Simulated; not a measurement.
Species: Cl IV. Configuration: [He] 2s2 2p4 3s2 3p2 4s2 (not the ground configuration). Method: scalar-relativistic Kohn-Sham, LDA (Slater exchange, Perdew-Wang correlation), spin-polarised, spherical densities, point nucleus; open shells are filled with parallel spins first; computed with a radial shooting solver on a logarithmic mesh with Libxc functionals.

Unscreened Slater integrals over Kohn-Sham orbitals (cm^-1). They are taken over the spin-up orbitals.

F0(4s,4s): 70190
F0(4s,3p): 87436
G1(4s,3p): 8001.0
F0(4s,3s): 87832
G0(4s,3s): 5890.4
F0(4s,2p): 98114
G1(4s,2p): 3843.7
F0(3p,3p): 157230
F2(3p,3p): 79865
F0(3p,3s): 159520
G1(3p,3s): 106440
F0(3p,2p): 211390
F2(3p,2p): 44835
G0(3p,2p): 18058
G2(3p,2p): 18898
F0(3s,3s): 162050
F0(3s,2p): 213960
G1(3s,2p): 18951
F0(2p,2p): 528570
F2(2p,2p): 248180

Derived for the open shells (J is the average intra-shell exchange parameter used in DFT+U). 2p: J = F2/5 = 49640 cm^-1; in LS coupling 1D lies 6 F2/25 = 59560 cm^-1 above 3P. 3p: J = F2/5 = 15970 cm^-1; in LS coupling 1D lies 6 F2/25 = 19170 cm^-1 above 3P.

Timing: the run behind this took 0.14 s on one thread (processor not recorded).
